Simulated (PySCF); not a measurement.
# Two-component Hartree-Fock for Mt⁸⁶⁺ (meitnerium, charge +86)

Start: [Ar] 3d5; 3d3/2 filled at m_j = -3/2, -1/2, +1/2, +3/2; 3d5/2 filled at m_j = +5/2. Calculated with PySCF 2.14 in an uncontracted even-tempered set (14 s from 38 bohr⁻², ratio 2.8; 13 p from 50 bohr⁻², ratio 2.8; 8 d from 50 bohr⁻², ratio 2.8; 3 f from 160 bohr⁻², ratio 3): generalised Hartree-Fock with the X2C-1e Hamiltonian and a Gaussian nucleus; one run each with spin-orbit coupling (SO) switched off, then screened by Boettger's factors.

```tsv
spinor shell	electrons	ε, spin-free (eV)	ε, screened SO (eV)	weight of nominal j (screened SO)	rms radius, screened SO (bohr)
1s1/2	2	-186302.7	-186038.4	1.000	0.0114
2s1/2	2	-43485.7	-43392.4	1.000	0.0465
2p1/2	2	-35204.2	-42399.8	1.000	0.0381
2p3/2	4	-35204.2	-33023.6	1.000	0.0499
3s1/2	2	-16424.4	-16395.6	1.000	0.117
3p1/2	2	-14100.2	-15996.9	1.000	0.110
3d3/2	4	-12761.0	-12995.2	1.000	0.111
3d5/2	1	-12761.0	-12536.7	1.000	0.116
```

Question: Where does 3p3/2 lie, and what is the 3p spin-orbit splitting (screened SO)?

Answer: At -13495.4 eV, 2501.5 eV above 3p1/2.

| quantity | spin-free | screened SO |
| --- | --- | --- |
| E (hartree) | -34476.88980 | -34788.57179 |
| M_J | 5/2 | 5/2 |
| ⟨J²⟩ | 8.750 | 8.751 |
| ⟨L²⟩ | 0.000 | 7.718 |
| ⟨S²⟩ | 8.750 | 2.807 |

Each row is a mean over spinors that exchange with the open shell spreads, by up to 43.686 eV (3p3/2).

Breit and QED terms are absent; they matter most for the inner s and p1/2 levels.

Densities and radii are taken from the X2C orbitals without a picture-change correction, which distorts them close to the nucleus.

Without spin-orbit coupling the j labels of p, d and f shells carry no meaning; the spin-free column gives the mean over the occupied spinors of each nl shell.

Time and hardware: of two timed runs behind this, the shorter took 7.5 s of wall time and the longer 17 s, on one thread of Arm Neoverse N1. The hosts were shared with other jobs, which can slow a run. Work shared with other runs, such as the integrals, isn't counted.
